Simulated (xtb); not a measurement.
xtb input (GFN2-xTB):

```bash
xtb mol.xyz --gfn 2 --sp --chrg 0 --uhf 2
```
mol.xyz:
```
11

C     -1.39021031    -0.64841379     1.00566775
C     -0.61698583     0.42726344     0.26481970
F     -1.25630931     0.71903126    -0.93264633
C      0.82179664    -0.00549832     0.03098808
O      1.61717138    -0.09439175     0.92946768
O      1.09687490    -0.30006465    -1.24752609
H     -1.44270428    -1.55691893     0.40484790
H     -0.89788714    -0.87332865     1.95108082
H     -2.40214268    -0.29721984     1.20389170
H     -0.57715098     1.34961727     0.84881318
H      2.02669552    -0.57788799    -1.27920265
```

End of the output:

```
         :::::::::::::::::::::::::::::::::::::::::::::::::::::
         ::                     SUMMARY                     ::
         :::::::::::::::::::::::::::::::::::::::::::::::::::::
         :: total energy             -21.644392249303 Eh    ::
         :: gradient norm              0.188628763107 Eh/a0 ::
         :: HOMO-LUMO gap              5.676502953232 eV    ::
         ::.................................................::
         :: SCC energy               -21.813794138858 Eh    ::
         :: -> isotropic ES            0.049602190933 Eh    ::
         :: -> anisotropic ES         -0.000242267909 Eh    ::
         :: -> anisotropic XC         -0.005182581437 Eh    ::
         :: -> dispersion             -0.005231735105 Eh    ::
         :: repulsion energy           0.169401889555 Eh    ::
         :: add. restraining           0.000000000000 Eh    ::
         :: total charge               0.000000000003 e     ::
         :::::::::::::::::::::::::::::::::::::::::::::::::::::

           -------------------------------------------------
          |                Property Printout                |
           -------------------------------------------------

    * Orbital Energies and Occupations

         #    Occupation            Energy/Eh            Energy/eV
      -------------------------------------------------------------
         1        2.0000           -0.8387638             -22.8239
       ...           ...                  ...                  ...
         7        2.0000           -0.5919028             -16.1065
         8        2.0000           -0.5879167             -15.9980
         9        2.0000           -0.5766531             -15.6915
        10        2.0000           -0.5595133             -15.2251
        11        2.0000           -0.5452467             -14.8369
        12        2.0000           -0.5286897             -14.3864
        13        2.0000           -0.5105788             -13.8936
        14        2.0000           -0.5016282             -13.6500
        15        2.0000           -0.4895577             -13.3215
        16        2.0000           -0.4821495             -13.1200
        17        2.0000           -0.4784478             -13.0192
        18        1.0000           -0.4356240             -11.8539
        19        1.0000           -0.2190333              -5.9602 (HOMO)
        20                         -0.0104256              -0.2837 (LUMO)
        21                          0.0511465               1.3918
        22                          0.0906162               2.4658
        23                          0.1266793               3.4471
        24                          0.1412632               3.8440
        25                          0.1537037               4.1825
        26                          0.2032381               5.5304
        27                          0.2212062               6.0193
        28                          0.2803144               7.6277
        29                          0.6433733              17.5071
      -------------------------------------------------------------
                  HL-Gap            0.2086076 Eh            5.6765 eV
             Fermi-level           -0.2858779 Eh           -7.7791 eV

     #   Z          covCN         q      C6AA      α(0)
     1   6 C        3.754    -0.124    22.944     6.830
     2   6 C        3.659     0.166    18.191     6.121
     3   9 F        0.784    -0.182    11.051     3.927
     4   6 C        2.690     0.206    23.625     7.955
     5   8 O        0.856    -0.344    20.592     6.084
     6   8 O        1.659    -0.382    20.497     6.112
     7   1 H        0.924     0.087     1.904     2.158
     8   1 H        0.925     0.077     2.006     2.215
     9   1 H        0.925     0.088     1.897     2.154
    10   1 H        0.924     0.082     1.960     2.189
    11   1 H        0.805     0.325     0.649     1.266

 Mol. C6AA /au·bohr⁶  :       1058.581809
 Mol. C8AA /au·bohr⁸  :      22760.223372
 Mol. α(0) /au        :         47.009548

Wiberg/Mayer (AO) data.
largest (>0.10) Wiberg bond orders for each atom

 ---------------------------------------------------------------------------
     #   Z sym  total        # sym  WBO       # sym  WBO       # sym  WBO
 ---------------------------------------------------------------------------
     1   6 C    3.983 --     2 C    0.996     8 H    0.980     7 H    0.969
                             9 H    0.943
     2   6 C    3.860 --     1 C    0.996     3 F    0.975    10 H    0.935
                             4 C    0.785     5 O    0.119
     3   9 F    1.140 --     2 C    0.975
     4   6 C    3.392 --     5 O    1.509     6 O    1.039     2 C    0.785
     5   8 O    1.913 --     4 C    1.509     2 C    0.119     6 O    0.109
     6   8 O    2.080 --     4 C    1.039    11 H    0.875     5 O    0.109
     7   1 H    0.992 --     1 C    0.969
     8   1 H    0.994 --     1 C    0.980
     9   1 H    0.991 --     1 C    0.943
    10   1 H    0.992 --     2 C    0.935
    11   1 H    0.894 --     6 O    0.875
 ---------------------------------------------------------------------------

Topologies differ in total number of bonds
Writing topology from bond orders to xtbtopo.mol

molecular dipole:
                 x           y           z       tot (Debye)
 q only:       -0.570      -0.266       0.372
   full:       -0.486      -0.254       0.425       1.763
molecular quadrupole (traceless):
                xx          xy          yy          xz          yz          zz
 q only:        1.102       0.325       0.837      -7.397       1.205      -1.939
  q+dip:        1.869      -0.025       2.408      -9.178       2.191      -4.277
   full:        2.041      -0.230       1.698      -9.332       2.110      -3.738

           -------------------------------------------------
          | TOTAL ENERGY              -21.644392249303 Eh   |
          | GRADIENT NORM               0.188628763107 Eh/α |
          | HOMO-LUMO GAP               5.676502953232 eV   |
           -------------------------------------------------
Note: The following floating-point exceptions are signalling: IEEE_UNDERFLOW_FLAG IEEE_DENORMAL
normal termination of xtb

------------------------------------------------------------------------
------------------------------------------------------------------------
 total:
 SCF:
```
